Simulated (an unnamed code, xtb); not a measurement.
# Two structures of GaH3N2

We compare X, a singlet given by its coordinates, with Y, `N[NH][Ga]`, a singlet. Both are isolated molecules in the gas phase, relaxed with B3LYP-D3(BJ)/6-311G**; the shapes shown needn't be the lowest conformers.

X (Å):

```json
{"atom": "Ga", "x (Å)": "-1.4255", "y (Å)": "2.0825", "z (Å)": "-0.2784"}
{"atom": "N", "x (Å)": "-2.9481", "y (Å)": "2.3761", "z (Å)": "-1.0233"}
{"atom": "N", "x (Å)": "0.2339", "y (Å)": "1.4375", "z (Å)": "0.0640"}
{"atom": "H", "x (Å)": "-3.5129", "y (Å)": "3.0435", "z (Å)": "-0.4927"}
{"atom": "H", "x (Å)": "1.0069", "y (Å)": "2.0882", "z (Å)": "0.0086"}
{"atom": "H", "x (Å)": "0.3431", "y (Å)": "0.8394", "z (Å)": "0.8730"}
```

Close contacts (Å): Ga1–N2 1.72, Ga1–N3 1.81, N2–H4 1.02, N3–H5 1.01, N3–H6 1.01.

Y (Å):

```yaml
atoms:
  - { symbol: Ga, position_ang: [-0.3808, 0.6202, 2.1066] }
  - { symbol: N, position_ang: [-1.2161, -0.0415, -0.2405] }
  - { symbol: N, position_ang: [-0.2536, 0.9078, 0.2322] }
  - { symbol: H, position_ang: [-1.9796, 0.4038, -0.7412] }
  - { symbol: H, position_ang: [0.2125, 1.4471, -0.4913] }
  - { symbol: H, position_ang: [-0.7964, -0.7481, -0.8375] }
```

Energies in hartree; the thermal terms are from B3LYP-D3(BJ)/6-311G** harmonic frequencies (ideal gas, rigid rotor, one conformer each, 400 K, 1 atm) and include the zero-point energy:

|  | X | Y |
| --- | --- | --- |
| E, CCSD(T)/def2-TZVPP | −2034.582663 | −2034.577116 |
| zero-point energy | 0.037708 | 0.041515 |
| H(400 K) − E | 0.046677 | 0.049460 |
| G(400 K) − E | −0.001101 | 0.002457 |

Work out ΔE, ΔE₀, ΔH and ΔG for X → Y in kJ/mol (1 Eh = 2625.50 kJ/mol) and the equilibrium ratio [Y]/[X].

1. ΔE = −2034.577116 − (−2034.582663) = +0.005547 Eh = +14.56 kJ/mol.
2. ΔE₀ = ΔE + ΔZPE = +0.005547 + (+0.003807) Eh = +24.56 kJ/mol.
3. ΔH = ΔE + (+0.002783) Eh = +21.87 kJ/mol.
4. ΔG = ΔE + (+0.003558) Eh = +23.91 kJ/mol, so ΔS = (ΔH − ΔG)/T = −5.1 J/(mol K).
5. kT = 1.2667 mEh, so K = [Y]/[X] = exp(−ΔG/kT) = exp(−7.19) ≈ 7.6 × 10^−4.

Structure X is favoured at this temperature. An error of 4 kJ/mol in ΔG would change K by a factor of 3.3. GFN2-xTB, r2SCAN-D4/def2-SVP, B3LYP-D3(BJ)/6-311G**, HF/def2-TZVPP gave ΔE the other sign. Large T1 diagnostics make the coupled-cluster value less sure. Mirror images and further conformers aren't counted.

Other levels gave ΔE = −79.8 (GFN2-xTB); +104.9 (HF/STO-3G, GFN2-xTB geometries); −13.3 (r2SCAN-D4/def2-SVP, GFN2-xTB geometries); −25.5 (B3LYP-D3(BJ)/6-311G**); −47.7 (HF/def2-TZVPP); +42.4 (MP2/def2-TZVPP) kJ/mol. The correlated steps freeze 11 core orbitals; the filled d shell of Ga is correlated, in a basis made for valence electrons. Programs: unnamed code, xtb 6.7.1.

Wall times with 6 atoms in the input: unnamed code (10 runs), 0.12 to 38 s each. They ran on 2 threads of Intel Xeon 6975P-C (Granite Rapids). Each time covers all that its run computed. The hosts were shared with other jobs. The unnamed code was a development build.
